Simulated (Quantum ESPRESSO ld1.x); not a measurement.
Problem. Species: the einsteinium ion Es3+. Configuration: [Hg] 5f10 6p5 7s1 (not the ground configuration). All-electron calculation, scalar-relativistic Kohn-Sham, revPBE, spin-unpolarised, spherical densities, point nucleus. Program: ld1.x of Quantum ESPRESSO 7.5. Some entries of the table are withheld. Estimate them.

orbital  occ.  eigenvalue (Ry)  r(max) (bohr)
1s          2      -10246.7782       0.007034
2s          2       -1973.8542        0.04287
2p          6              (1)        0.03757
3s          2        -511.6403            (2)
3p          6              (3)         0.1269
3d         10        -327.3308         0.1042
4s          2        -137.6288         0.2709
4p          6        -103.6286         0.2936
4d         10         -73.2519         0.2961
4f         14         -42.3359         0.2536
5s          2              (4)         0.5524
5p          6         -22.5949         0.6188
5d         10         -12.2476         0.6903
6s          2          -6.7311          1.154
6p          5          -4.1202          1.391
5f         10          -2.8222         0.8399
6d          0              (5)          1.898
7s          1          -1.9071          2.664
7p          0          -1.3547          3.390
6f          0          -0.7484          4.142

Solution. 
(1) 2p eigenvalue (Ry): -1590.2107
(2) 3s r(max) (bohr): 0.1221
(3) 3p eigenvalue (Ry): -407.0724
(4) 5s eigenvalue (Ry): -33.4423
(5) 6d eigenvalue (Ry): -1.9072

The calculation behind this took 0.86 s on one thread (processor not recorded).
